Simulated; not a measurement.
Cf XXX, configuration [Xe] 4f14 5d1 (the NIST ground configuration). Method: scalar-relativistic Kohn-Sham, SCAN, spin-polarised, spherical densities, finite nucleus; open shells are filled with parallel spins first (spin-orbit coupling, left out, can overturn this in heavy ions); meta-GGA in the generalised Kohn-Sham scheme; Fermi nuclear charge, rms radius 5.84 fm (estimated from 0.836 A^(1/3) + 0.57 fm); computed with a radial shooting solver on a logarithmic mesh with Libxc functionals.

Unscreened Slater integrals over Kohn-Sham orbitals (hartree). They are taken over the spin-up orbitals.

| integral | value |
|---|---|
| F0(5d,5d) | 1.3532 |
| F2(5d,5d) | 0.71840 |
| F4(5d,5d) | 0.49838 |
| F0(5d,5p) | 1.4023 |
| F2(5d,5p) | 0.74396 |
| G1(5d,5p) | 0.93797 |
| G3(5d,5p) | 0.59961 |
| F0(5d,5s) | 1.4542 |
| G2(5d,5s) | 0.68262 |
| F0(5d,4f) | 1.6824 |
| F2(5d,4f) | 0.51642 |
| F4(5d,4f) | 0.26375 |
| G1(5d,4f) | 0.14795 |
| G3(5d,4f) | 0.16022 |
| G5(5d,4f) | 0.13613 |
| F0(5p,5p) | 1.4601 |
| F2(5p,5p) | 0.78811 |
| F0(5p,5s) | 1.5219 |
| G1(5p,5s) | 1.0076 |
| F0(5p,4f) | 1.7824 |
| F2(5p,4f) | 0.58645 |
| G2(5p,4f) | 0.17615 |
| G4(5p,4f) | 0.16615 |
| F0(5s,5s) | 1.5974 |
| F0(5s,4f) | 1.9145 |
| G3(5s,4f) | 0.22131 |
| F0(4f,4f) | 2.9369 |
| F2(4f,4f) | 1.5361 |
| F4(4f,4f) | 0.99727 |
| F6(4f,4f) | 0.72793 |

Derived for the open shells (J is the average intra-shell exchange parameter used in DFT+U). 5d: Racah B = F2/49 - 5 F4/441 = 0.009011 hartree, C = 35 F4/441 = 0.03955 hartree, C/B = 4.39, F4/F2 = 0.694, J = (F2 + F4)/14 = 0.08691 hartree.

Timing: the run behind this needed 0.3 s of wall time on one thread (processor not recorded).
